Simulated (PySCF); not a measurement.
Computed vibrations of [Hf(CN)2]2+

[Hf(CN)2]2+ (singlet). PySCF 2.14.0, RKS PBE0, Hf def2-SVP with ECP60, C def2-SVP, N def2-SVP; non-relativistic Hamiltonian with scalar-relativistic core potentials where named; density fitting; no spin-orbit coupling. Central differences of gradients.

```xyz
5

Hf    0.0000    0.0000   -0.3976
C     1.5302    0.0000    0.9684
N     2.4365    0.0000    1.7246
C    -1.5302    0.0000    0.9684
N    -2.4365    0.0000    1.7246
```

Run from Python with OMP_NUM_THREADS=2. Where DIIS fails, smearing, a level shift and second-order steps follow.
It took 24 s on 2 threads of INTEL(R) XEON(R) PLATINUM 8581C CPU @ 2.10GHz (Emerald Rapids) (shared host).

Problem. What are the harmonic wavenumbers and infrared intensities?

Solution. Modes are labelled in C2v; negative numbers are unstable modes, those under 60 cm⁻¹ near the noise; a finer grid moves soft modes by up to 10 cm⁻¹.
| cm⁻¹ | km/mol | symmetry |
| --- | --- | --- |
| 67 | 1.3 | a1 |
| 151 | 4.1 | b1 |
| 152 | 0.0 | a2 |
| 173 | 1.7 | b2 |
| 248 | 0.2 | a1 |
| 506 | 55.4 | b2 |
| 515 | 17.7 | a1 |
| 2192 | 828.0 | b2 |
| 2216 | 269.8 | a1 |

Problem. Is this a minimum?

Solution. Yes. Ideal gas at 298.15 K and 1 bar: S = 349.4 J/(mol K), Cp = 83.0 J/(mol K), H − H(0 K) = 19.4 kJ/mol (rigid rotor, harmonic modes, spin degeneracy alone).
